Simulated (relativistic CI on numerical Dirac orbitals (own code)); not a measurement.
Cf¹⁰⁺: q coefficients and field-shift factors

Computed by Dirac-Coulomb-Breit CI, orbitals from a KLI potential per configuration, derivatives by finite differences, unscaled Slater integrals, QED left out (own radial code, finite nucleus).

CI space (outside the closed core [Xe] 4f14 5d10 6s2): 5f⁶6p². The list is cut by size and lacks configurations that can hold low levels.

With x = (α/α₀)² − 1 an excitation energy changes as ω = ω₀ + qx; K = 2q/ω₀ is the relative enhancement. Terms are leading LS components, so labels can repeat. The field-shift factor is F = δν/δ⟨r²⟩ for the transition from the lowest level.

Lowest level 5f⁶6p² ⁷F0.

```
     Level  ω₀ (cm⁻¹)  q (cm⁻¹)  F (GHz/fm²)
5f⁶6p² ⁷F1     7722.6     13450         2.63
5f⁶6p² ⁷F2    14351.3     21630         4.54
5f⁶6p² ⁷F3    19537.7     25990         5.66
5f⁶6p² ⁷F4    23688.3     28230         6.37
5f⁶6p² ⁷F0    26879.4     19610         6.32
5f⁶6p² ⁷F5    26898.8     28200         6.93
5f⁶6p² ⁷F6    28060.6     20600         6.77
5f⁶6p² ⁵D1    37020.0     25130         8.47
5f⁶6p² ⁵L6    37704.6     17090         7.56
5f⁶6p² ⁵G2    43094.2     13760         7.23
5f⁶6p² ⁵H3    44905.2     15630         7.48
5f⁶6p² ⁷F2    45983.4     27130         10.1
5f⁶6p² ⁵K5    46582.5     20000         8.26
```

At this charge energies of transitions that change n are usually good to better than 1 %, and those within a shell (Δn = 0) to a few per cent. Terms inside the open d or f shell come out 10 to 20 % too wide with unscaled integrals. Levels and lines within the n = 5 or 6 shells can be off by up to 10 % or somewhat more, and those that change n by about 2 %, since core polarisation is missing.

(1) Which transition from the lowest level has the largest |K|?

Answers

(1) 5f⁶6p² ⁷F1 at 7722.6 cm⁻¹, K = 3.48.
